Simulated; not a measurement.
Reactions of C2H6BNS, SMILES `CNBC=S`.

Isolated molecules relaxed with PBE0-D4/def2-TZVP; ΔE leaves out vibrations. CCSD(T)/CBS is the MP2 limit (def2-TZVPP, def2-QZVPP) plus CCSD(T) − MP2 in def2-TZVPP, frozen cores. This one scheme is used for every species, atoms too. Open shells (•) are unrestricted, without spin–orbit coupling. Spin–orbit coupling would lower the free atoms: a little for B, C, S. Each species was taken in one conformer, which may not be the lowest. Close contacts that the SMILES don't draw, and that count in the energies: S···B 2.18 Å in `[SiH3][SiH2]BC=S`; S···B 2.17 Å in `BC=S`.

(1) Order these by ΔE at CCSD(T)/CBS, lowest first. (Best estimate.)
A. `CNBC=S` + `OCF` → `CNBOCF` + `C=S`
B. `CNBC=S` + H–F → `CNBF` + `C=S`
C. `CNBC=S` → `BC=S` + `C=N`
D. `CNBC=S` + H₂S → `S=CBS` + CH₃NH₂
E. `CNBC=S` + disilane → `[SiH3][SiH2]BC=S` + CH₃NH₂
F. `CNBC=S` + CH₄ → `CBNC` + `C=S`
G. `CNBC=S` → B• + 2 C• + 6 H• + N• + S•

Largest T1 diagnostic: 0.021, for `BC=S`.

Results:

(1) B (-27.1 kcal/mol), A (-21.6 kcal/mol), F (+4.5 kcal/mol), D (+12.9 kcal/mol), E (+33.3 kcal/mol), C (+63.1 kcal/mol), G (+1001.5 kcal/mol).

Wall-clock times of runs on species here (2 to 13 atoms): PBE0-D4/def2-TZVPP single point (15 runs), 0.15 to 3.5 s each; MP2/def2-QZVPP single point (7 runs), 4.3 to 31 s each. They ran on 2 to 4 threads of various AMD EPYC, Arm Neoverse and Intel Xeon processors (where recorded). Some hosts were shared, so the times are rough. The program was a development build.
